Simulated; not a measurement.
Ba3+, 53 electrons, occupied as [Kr] 4d9.75 5s2 5p5 6s0.25 (fractional occupations, a model configuration). Method: Dirac Kohn-Sham, PBE, spin-unpolarised, spherical densities, point nucleus; open shells fill j = l - 1/2 first; computed with a radial shooting solver on a logarithmic mesh with Libxc functionals.

X-ray form factor f0, the Fourier transform of the density (f0(0) = 53):

sin(theta)/lambda (1/angstrom)  f0 (electrons)
0.05                                    52.267
0.1                                     50.281
0.15                                    47.516
0.2                                     44.448
0.25                                    41.412
0.3                                     38.595
0.4                                     33.801
0.5                                     29.918
0.6                                     26.641
0.8                                     21.570
1                                       18.235
1.25                                    15.450
1.5                                     13.158
2                                        9.215

Time and hardware: the run behind this took 0.13 s (wall time) on one thread (processor not recorded).
